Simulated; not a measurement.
The barium ion Ba2+, 54 electrons, occupied as [Xe] (the NIST ground configuration).

Calculated with a radial shooting solver on a logarithmic mesh with Libxc functionals: scalar-relativistic Kohn-Sham, PBE, spin-polarised, spherical densities, point nucleus.

Energy parts (eV):
total: -221364.65
kinetic: 233697.23
electron-nucleus: -534969.12
Hartree: 85272.95
exchange-correlation: -5365.71

Orbitals (lengths in bohr, moments of r in powers of bohr; r(90%) holds 90 % of the orbital's charge):
orbital  occ.  eigenvalue (eV)  r(90%)      <r^4>
1s          2        -37272.92  0.0461  2.074e-06
2s          2        -5901.903   0.170  0.0003466
2p          6        -5293.418   0.157  0.0002524
3s          2        -1255.697   0.429    0.01437
3p          6        -1060.651   0.435    0.01504
3d         10        -777.4614   0.417    0.01272
4s          2        -256.4004   0.968     0.3826
4p          6        -193.4906    1.04     0.5087
4d         10        -102.1597    1.21     0.9110
4f          0         -10.3511    2.73      29.64
5s          2         -45.9819    2.35      13.14
5p          6         -30.9072    2.76      24.98
6s          0         -12.3415    5.55      412.5

The highest occupied level is 5p at -30.907 eV. Summed over all electrons, <r^2> = 43.99 bohr^2, which gives a Langevin (diamagnetic) susceptibility term of -34.8 x 10^-6 cm^3/mol. For comparison, the ionisation energy in NIST's Atomic Spectra Database is 35.844 eV (measured). In exact Kohn-Sham theory the highest level is minus the ionisation energy, but local and semilocal functionals leave it too shallow, through self-interaction and a potential that decays too fast; potentials with the right tail come closer. The density falls to 0.001 e/bohr^3 at r = 3.74 bohr.

Timing: the run behind this took 0.33 s on one thread (processor not recorded).
